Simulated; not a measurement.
Reactions of C₂H₅ClGeO, SMILES `[CH3][GeH]([Cl])[CH]=O`.

Calculated with an electronic-structure code (gas phase, PBE0-D4/def2-TZVP geometries, no zero-point term in ΔE). CBS: MP2 limit from def2 TZ/QZ plus the TZ coupled-cluster correction, frozen cores. This one scheme is used for every species. DFT in def2-TZVPP. Triplets are unrestricted, without spin–orbit coupling. Elements past krypton have def2 core potentials. For Ge, I outer-core shells are correlated without core-valence functions, which leaves a few kJ/mol of doubt a bond. Scalar relativity is left out up to krypton. One conformer a species, not always the lowest.

```tsv
reaction	CCSD(T)/CBS(def2) (kcal/mol)
`[CH3][GeH]([Cl])[CH]=O` → `O=[CH][GeH2][Cl]` + `[CH2]` (triplet)	114.9
`[CH3][GeH]([Cl])[CH]=O` → `[CH3][Ge][Cl]` + `C=O`	20.8
`[CH3][GeH]([Cl])[CH]=O` + HI → `[CH3][GeH]([Cl])[I]` + `C=O`	-26.0
`[CH3][GeH]([Cl])[CH]=O` + `F[SiH]` → `[CH3][GeH]([F])[CH]=O` + `[SiH]Cl`	11.2
`[CH3][GeH]([Cl])[CH]=O` + `CCOBS` → `CC(C)OBS` + `O=[CH][GeH2][Cl]`	?
`[CH3][GeH]([Cl])[CH]=O` + `ClCI` → `[CH3][GeH]([Cl])[I]` + `O=CCCl`	?
`[CH3][GeH]([Cl])[CH]=O` → `CC=O` + `[Cl][GeH]`	24.1
`[CH3][GeH]([Cl])[CH]=O` + NH₃ → `[CH3][GeH]([NH2])[CH]=O` + HCl	18.4
`[CH3][GeH]([Cl])[CH]=O` + H–F → `[CH3][GeH]([F])[CH]=O` + HCl	5.1
`[CH3][GeH]([Cl])[CH]=O` + `N[Si](O)(O)F` → `[CH3][GeH]([F])[Cl]` + `N[Si](O)(O)C=O`	?
```

**Question.** Fill in the missing values. (An estimate is asked.)

**Answer.** The program gave: `[CH3][GeH]([Cl])[CH]=O` + `CCOBS` → `CC(C)OBS` + `O=[CH][GeH2][Cl]`: +6.5 kcal/mol; `[CH3][GeH]([Cl])[CH]=O` + `ClCI` → `[CH3][GeH]([Cl])[I]` + `O=CCCl`: -35.8 kcal/mol; `[CH3][GeH]([Cl])[CH]=O` + `N[Si](O)(O)F` → `[CH3][GeH]([F])[Cl]` + `N[Si](O)(O)C=O`: +21.2 kcal/mol.

Largest T1 diagnostic: 0.015, for `C=O`.

Wall times of runs on species here (2 to 15 atoms): PBE0-D4/def2-TZVPP single point (23 runs), 0.15 to 25 s each on 2 to 4 threads, plus one NVIDIA H100 GPU for one of the runs; CCSD(T)/def2-TZVPP single point (23 runs), 0.25 s to 7 min each on 2 to 4 threads, plus one NVIDIA H100 GPU for one of the runs. They ran on various AMD EPYC, Arm Neoverse and Intel Xeon processors (where recorded). Some hosts and some GPUs were shared, and the program was a development build.
